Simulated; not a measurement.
The gradient vanishes at this geometry of [WCl5]+ (point group D3h).

```xyz
6

W      0.0000     0.0000     0.0000
Cl     1.8918    -0.3246    -1.0793
Cl     0.8682    -0.9892     1.8194
Cl    -0.8683     0.9895    -1.8193
Cl    -1.5853    -1.5267    -0.0736
Cl    -0.3065     1.8510     1.1529
```
Charge +1, spin multiplicity 1.

Question: A frequency calculation with PBE0/def2-TZVP with def2 ECPs, restricted follows. What does it show?

Answer: Minimum. Vibrational wavenumbers (cm⁻¹): 62, 62, 152, 152, 189, 214 (the lowest ones). Spin–orbit coupling is left out, which matters for heavy atoms.
